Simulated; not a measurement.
Initial-state core-level shifts of neutral nobelium when its valence configuration changes from [Rn] 5f14 7s2. All-electron calculation, Dirac Kohn-Sham, PBEsol, spin-unpolarised, spherical densities, point nucleus; open shells fill j = l - 1/2 first. Program: a radial shooting solver on a logarithmic mesh with Libxc functionals. Shifts are changes of the shell-averaged eigenvalues in eV (positive: less bound).

\begin{tabular}{lrrrr}
valence & 2p & 5s & 5d & 6s \\ \hline
5f14 6d1 7s1 & -0.058 & -0.051 & -0.032 & +0.018 \\
5f14 6d0.5 7s1.5 & -0.012 & -0.008 & +0.002 & +0.027 \\
5f13 7s2 7p1 & -7.923 & -8.199 & -7.947 & -6.592 \\
5f13 7s1 7p2 & -9.145 & -9.418 & -9.170 & -7.831 \\
5f13 6d2 7s1 & -5.059 & -5.345 & -5.036 & -3.556 \\
5f12.5 7s1.5 7p2 & -12.699 & -13.102 & -12.681 & -10.497 \\
5f13 6d2 7p1 & -6.138 & -6.425 & -6.116 & -4.650 \\
5f13 7s1.5 7p1.5 & -8.546 & -8.820 & -8.570 & -7.223 \\
5f14 7s1.5 7p0.5 & -0.728 & -0.725 & -0.730 & -0.751 \\
\end{tabular}

Time and hardware: 10 timed runs behind this needed 0.23 to 0.27 s of wall time each (median 0.24 s), on one thread of Intel Xeon Platinum 8375C. The hosts were shared, so the times are rough.
